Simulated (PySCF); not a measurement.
**Orbital energies and ionisation energy**

Compound: C6H9FO2.
SMILES with atom numbers: `[CH3:1][C@@H:2]1[O:3][CH2:4][CH2:5][C:6](=[O:7])[C@H:8]1[F:9]` (hydrogens: H10, H11, H12 on C1; H13 on C2; H14, H15 on C4; H16, H17 on C5; H18 on C8)

Structure used (PBE0-D3(BJ)/def2-SVP), in Å, numbered top down from 1:
```xyz
18
C6H9FO2 angstrom
C      2.363   -0.108   -0.079
C      0.884    0.026   -0.349
O      0.405    1.173    0.304
C     -0.930    1.468   -0.001
C     -1.862    0.354    0.480
C     -1.395   -0.967   -0.081
O     -2.095   -1.741   -0.682
C      0.091   -1.206    0.126
F      0.503   -2.311   -0.553
H      2.748   -1.029   -0.538
H      2.904    0.754   -0.493
H      2.545   -0.146    1.005
H      0.710    0.109   -1.443
H     -1.171    2.420    0.494
H     -1.055    1.614   -1.093
H     -2.905    0.522    0.176
H     -1.816    0.310    1.582
H      0.282   -1.347    1.208
```

Level: wB97X-D/def2-SVPD (PySCF). Frontier orbitals with their largest atomic shares (Löwdin; up to four atoms above 4 %):

```tsv
orbital	ε (eV)	main atoms
HOMO−3	-11.95	F9 16 %, C2 14 %, C8 12 %, C1 10 %
HOMO−2	-11.41	O3 40 %, C2 12 %, C4 11 %, C1 5 %
HOMO−1	-10.07	O3 50 %, C2 9 %, C8 7 %, C4 7 %
HOMO	-9.47	?
LUMO	0.88	C6 34 %, O7 31 %, C5 7 %, C8 6 %
LUMO+1	2.37	C4 15 %, C5 11 %, H14 9 %, O3 9 %
LUMO+2	2.54	H18 15 %, O3 10 %, C8 10 %, H17 10 %
```

What vertical ionisation energy does ΔSCF give, and how far is −ε(HOMO) from it?

ΔSCF: 9.74 eV (939 kJ/mol; threshold wavelength 127 nm); ⟨S²⟩ of the doublet left behind is 0.758, against 0.75 for a pure doublet. −ε(HOMO) is 9.47 eV, 0.27 eV below it. In exact Kohn–Sham theory the two would be equal; wB97X-D (range-separated hybrid) comes within 0.27 eV of that here.

On which atoms does the HOMO lie?

O7 (ketone oxygen) 55 %, C6 (ketone carbonyl carbon) 12 %, C8 (sp3 C–F carbon) 11 %, C5 (sp3 carbon next to a carbonyl) 10 %, so more than half of it is on one atom. The HOMO−1 lies 0.60 eV lower.

With α = 76.2 au, estimate the like-pair dispersion coefficient by London's formula C6 = (3/4)α²I.

I = 0.3578 Eh, so C6 ≈ 1560 au; the Casimir–Polder integral at the same level gives 2750 au, 1.76 times as much.

What total energies stand behind the ΔSCF value?

E(N) = -483.85328 Eh and E(N − 1) = -483.49545 Eh at the same geometry, 0.35783 Eh apart.

What kinetic energy would electrons from this vertical process carry with He I light (21.218 eV)?

21.22 − 9.74 = 11.48 eV.

One conformer (not necessarily the lowest) at the PBE0-D3(BJ)/def2-SVP geometry, without solvent, vibrations or thermal averaging.

wB97X-D is run here without its empirical dispersion term; that term would change no orbital, density or response property at a fixed geometry.

Run time: the TDDFT wB97X-D/def2-SVPD run behind this (18 atoms in its input) took 7.5 min (wall time) on one thread of Arm Neoverse N1, with a peak memory of 1.3 GiB. The host was shared, so the time is rough.
